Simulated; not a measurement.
ClGaH (`[Cl][GaH]`) radical. The species carries charge 0 and has multiplicity 2.

(1) What are the harmonic wavenumbers in cm⁻¹ at PBE0-D4/def2-TZVP (finite differences of forces, unscaled)? (An estimate is asked.)

(2) Is this a minimum?

(3) Give the ideal-gas thermochemistry at 298.15 K and 1 bar (rigid rotor, harmonic oscillator; point group Cs, symmetry number 1).

Answers

(1) The program gave: 397, 521, 1756.

(2) Yes, all 3 modes are real.

(3) Zero-point energy 16.0 kJ/mol; H(298) − E = 27.3 kJ/mol; entropy 270.3 J/(mol·K), of which translation 167.0, rotation 90.9, vibration 6.6, electronic 5.8; G(298) − E = -53.3 kJ/mol.

Wall-clock times of runs on this molecule (3 atoms): PBE0-D4/def2-TZVP relaxation, 12 s; PBE0-D4/def2-TZVP vibrational analysis, 29 s. They ran on 2 threads (processor not recorded). The program was a development build.
